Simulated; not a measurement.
The numbers below are computed, except where a source is named.
In4+, 45 electrons, occupied as [Ar] 3d10 4s1 4p6 4d9 5d1 (not the ground configuration).

Level of theory: scalar-relativistic Kohn-Sham, r2SCAN, spin-unpolarised, spherical densities, finite nucleus; meta-GGA in the generalised Kohn-Sham scheme; Fermi nuclear charge, rms radius 4.6156 fm (a radial shooting solver on a logarithmic mesh with Libxc functionals).

Energy parts (hartree):
part                        energy
total                  -5872.66803
kinetic                 6121.16708
electron-nucleus      -14099.57235
Hartree                 2263.42202
exchange-correlation    -157.68478

Orbitals (lengths in bohr, moments of r in powers of bohr; r(max) is where P^2 peaks; r(90%) holds 90 % of the orbital's charge):
orbital  occ.  eigenvalue (hartree)   <1/r>   r(max)  r(90%)
1s          2             -1024.282   51.85  0.01922  0.0534
2s          2             -155.9345   11.83   0.1085   0.198
2p          6             -140.0978   11.38  0.08694   0.183
3s          2             -31.71597   4.197   0.3150   0.511
3p          6             -26.48975   3.991   0.3085   0.520
3d         10             -18.39458   3.755   0.2586   0.511
4s          1              -6.72420   1.646   0.7674    1.21
4p          6              -5.13293   1.504   0.8101    1.32
4d          9              -2.78276   1.237   0.9022    1.62
5s          0              -1.80705  0.6479    1.850    2.89
5p          0              -1.42779  0.5557    2.113    3.33
5d          1              -0.93639  0.4185    2.793    4.36
4f          0              -0.78297  0.5272    2.066    3.99
6d          0              -0.49703  0.2428    5.623    7.84

The highest occupied level is 5d at -25.480 eV. The configuration is held as typed, so some empty levels lie below it. The density falls to 0.001 e/bohr^3 at r = 4.05 bohr. Summed over all electrons, <r^2> = 31.14 bohr^2, which gives a Langevin (diamagnetic) susceptibility term of -24.7 x 10^-6 cm^3/mol. The electron density at the nucleus is 1.791e+05 e/bohr^3 (large components only).

Run time: the calculation behind this needed 0.15 s of wall time on one thread (processor not recorded).
